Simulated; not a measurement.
Values are calculated unless marked as measured or tabulated.
Be3+, configuration 2s1 (not the ground configuration).

Level of theory: non-relativistic Kohn-Sham, B86b exchange with PBE correlation, spin-polarised, spherical densities, point nucleus; open shells are filled with parallel spins first (a radial shooting solver on a logarithmic mesh with Libxc functionals).

Energy parts (eV):
total: -55.435
kinetic: 55.276
electron-nucleus: -109.697
Hartree: 8.322
exchange-correlation: -9.337

Orbitals (lengths in bohr, moments of r in powers of bohr):
orbital  occ.  eigenvalue (eV)    <r>  <1/r>
2s up       1         -49.6512  1.475  1.008

The highest occupied level is 2s up at -49.651 eV. The spin density at the nucleus is 2.616 e/bohr^3 (2s 2.616), a Fermi contact field of 137 T.

Time and hardware: the run behind this took 0.05 s on one thread (processor not recorded).
